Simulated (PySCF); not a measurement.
Unrelated species, one level of theory. The calculation used TDDFT CAM-B3LYP/def2-SVPD, vertical, gas phase, core orbitals frozen in the response in PySCF 2.14.0, density-fitted response routines. Geometries: GFN2-xTB; one conformer of each isolated species. Triplets are in the Tamm–Dancoff approximation. 'Strongest' means the level of largest summed f among the lowest 8 singlets; it needn't be the same kind of state in each.

Question: Rank by computed HOMO energy, lowest first.
A. `C#Cc1nnncc1C=C`
B. `CO[SiH2]S[SiH2]SC`
C. `C(S[SiH2]S[SiH3])OC`
D. `C[SiH]1C=CC=C1`
E. `C#CCN1C=C(C#N)N=N1`
F. `O[SiH2][SiH2]SCCS`
G. `CC(C)[C@@H](C)F`
H. `C=CC1=NN=CC(C#N)=N1`

Answer: G (-10.31 eV), E (-9.50 eV), H (-8.94 eV), A (-8.55 eV), C (-8.43 eV), B (-8.29 eV), F (-8.06 eV), D (-7.84 eV).

| SMILES | HOMO (eV) | T1 (eV) | strongest (eV) | LUMO (eV) | f (strongest) | S1 (eV) | S1 mainly |
| --- | --- | --- | --- | --- | --- | --- | --- |
| CC(C)[C@@H](C)F | -10.31 | 8.53 | 9.54 | 1.31 | 0.04 | 8.75 | H→L (87%) |
| C#CCn1cc(C#N)nn1 | -9.50 | 4.48 | 6.36 | -0.17 | 0.23 | 5.83 | H-1→L+1 (46%) |
| C=Cc1nncc(C#N)n1 | -8.94 | 2.22 | 5.36 | -2.07 | 0.45 | 2.89 | H→L (96%) |
| C#Cc1nnncc1C=C | -8.55 | 2.58 | 4.94 | -1.55 | 0.33 | 3.40 | H→L (91%) |
| COCS[SiH2]S[SiH3] | -8.43 | 5.15 | 6.99 | 0.47 | 0.05 | 5.52 | H→L (53%) |
| CO[SiH2]S[SiH2]SC | -8.29 | 5.05 | 6.20 | 0.50 | 0.01 | 5.40 | H→L (57%) |
| O[SiH2][SiH2]SCCS | -8.06 | 4.80 | 6.50 | -0.05 | 0.03 | 5.10 | H→L (82%) |
| C[SiH]1C=CC=C1 | -7.84 | 2.64 | 6.94 | -0.29 | 0.09 | 4.41 | H→L (98%) |

H and L stand for HOMO and LUMO.

Time and hardware: 8 timed runs behind this (TDDFT CAM-B3LYP/def2-SVPD; inputs of 14 to 17 atoms) needed 39 s to 2.5 min of wall time each (median 87 s), on one thread of Arm Neoverse N1 or Arm Neoverse V1 (where recorded). Some hosts were shared with other jobs, which can slow a run.
